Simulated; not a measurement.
Values are calculated unless marked as measured or tabulated.
Exchange energies: the exact (Fock) value of the Kohn-Sham orbitals and density-functional approximations, in hartree. Species: Ir15+ [Kr] 4d10 4f14 5s2; Ba [Xe] 6s2; Ac3+ [Rn]; Rb [Kr] 5s1. Code: a radial shooting solver on a logarithmic mesh with Libxc functionals. Model: non-relativistic Kohn-Sham, PBE, spin-polarised, spherical densities, point nucleus. Every spin shell is full or empty, so the densities are truly spherical. Functionals are evaluated on that one density, not self-consistently.

[
 {"functional": "exact", "Ir15+": "-313.916", "Ba": "-189.055", "Ac3+": "-407.933", "Rb": "-97.8067"},
 {"functional": "LDA", "Ir15+": "-301.54", "Ba": "-180.27", "Ac3+": "-392.93", "Rb": "-92.452"},
 {"functional": "PBEsol", "Ir15+": "-308.20", "Ba": "-184.93", "Ac3+": "-400.71", "Rb": "-95.358"},
 {"functional": "PW91", "Ir15+": "-314.16", "Ba": "-189.05", "Ac3+": "-407.92", "Rb": "-97.825"},
 {"functional": "PW86", "Ir15+": "-312.95", "Ba": "-188.61", "Ac3+": "-406.01", "Rb": "-97.823"},
 {"functional": "OPTX", "Ir15+": "-319.89", "Ba": "-191.57", "Ac3+": "-415.94", "Rb": "-98.685"},
 {"functional": "G96", "Ir15+": "-315.48", "Ba": "-189.73", "Ac3+": "-409.67", "Rb": "-98.125"},
 {"functional": "EV93", "Ir15+": "-312.80", "Ba": "-188.35", "Ac3+": "-405.53", "Rb": "-97.757"},
 {"functional": "APBE", "Ir15+": "-314.87", "Ba": "-189.60", "Ac3+": "-408.66", "Rb": "-98.214"},
 {"functional": "revTPSS", "Ir15+": "-311.16", "Ba": "-187.28", "Ac3+": "-404.11", "Rb": "-97.005"},
 {"functional": "r2SCAN", "Ir15+": "-313.38", "Ba": "-188.78", "Ac3+": "-406.96", "Rb": "-97.781"},
 {"functional": "MVS", "Ir15+": "-314.15", "Ba": "-189.13", "Ac3+": "-408.03", "Rb": "-97.850"}
]

Cost: 4 timed runs behind this took 0.23 to 0.34 s of wall time each, on one thread (processor not recorded).
